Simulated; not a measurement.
Consider the ligand exchange at the Si–C bond: `BC[SiH](N)F` + `N[SiH](F)S` → `N[Si@@H](F)S[Si@@H](N)F` + `BC`.

Isolated molecules relaxed with PBE0-D4/def2-TZVP; ΔE leaves out vibrations. CCSD(T)/CBS is the MP2 limit (def2-TZVPP, def2-QZVPP) plus CCSD(T) − MP2 in def2-TZVPP, frozen cores. This one scheme is used for every species. DFT in def2-TZVPP. Each species was taken in one conformer, which may not be the lowest.

| level | ΔE (kJ/mol) | difference from CCSD(T)/CBS |
| --- | --- | --- |
| LDA (SPW92) | -45.7 | 4.7 |
| PBE-D4 | -51.0 | -0.6 |
| revPBE-D4 | -52.5 | -2.1 |
| B97M-V | -53.4 | -3.0 |
| PBE0-D4 | -52.2 | -1.8 |
| r2SCAN0-D4 | -53.1 | -2.7 |
| CAM-B3LYP-D4 | -50.1 | 0.3 |
| ωB97M-V | -49.9 | 0.5 |
| B2PLYP | -48.8 | 1.6 |
| revPBE | -46.9 | 3.5 |
| PBE0 | -48.8 | 1.6 |
| BHLYP | -49.0 | 1.4 |
| RPA@PBE/def2-TZVPP | -43.1 | 7.3 |
| MP2/def2-SVP | -50.6 | -0.2 |
| CCSD/def2-SVP | -47.1 | 3.3 |
| SCS-MP2/def2-QZVPP | -51.5 | -1.1 |
| CCSD(T)/CBS | -50.4 | 0 |

(1) What do rigid-rotor, harmonic-oscillator terms from PBE0-D4/def2-TZVP frequencies (298.15 K, 1 bar) make of the CCSD(T)/CBS value? (An estimate is asked.)

Largest T1 diagnostic among the species: 0.011.

Results:

(1) Computed: ΔZPE = +2.9 kJ/mol, ΔH = -45.5 kJ/mol, ΔS = -7 J/(mol·K), ΔG = -43.5 kJ/mol. Modes under 50 cm⁻¹ make the entropy rough.

Leaving LDA and LC-ωPBE aside and taking each functional with its dispersion term where it has one, the values, not all of them listed here, spread over 6.7 kJ/mol, from BHLYP-D4 to B2PLYP. At CCSD(T), def2-SVP lies +3.4 kJ/mol from the extrapolated value and def2-TZVPP +3.6 kJ/mol. The D4 term adds −6.0 kJ/mol with B3LYP and −3.3 kJ/mol with PBE0; it sums over pairs of atoms, weighted by their polarisabilities, and B3LYP, whose exchange is more repulsive, gets the larger term.

CCSD(T)/CBS has its own doubt, a few kJ/mol and more with outer-core shells, so smaller differences from it don't rank the levels.

B3LYP here is the variant with VWN-RPA as its local correlation; programs differ in this.

Wall times of runs on species here (7 to 13 atoms): revPBE-D4/def2-TZVPP single point (4 runs), 1.1 to 16 s each on 2 to 4 threads, plus one NVIDIA H100 GPU for one of the runs; BHLYP-D4/def2-TZVPP single point (4 runs), 1.4 to 19 s each on 2 to 4 threads, plus one NVIDIA H100 GPU for one of the runs; CCSD(T)/def2-QZVPP single point, 6.5 s on one NVIDIA H100 GPU, with 2 threads; PBE0-D4/def2-TZVP vibrational analysis (4 runs), 38 s to 3.3 min each on 2 to 4 threads, plus one NVIDIA H100 GPU for one of the runs. They ran on Arm Neoverse V2 or Intel Xeon 6975P-C (where recorded). Some hosts and some GPUs were shared, so the times are rough. The program was a development build.
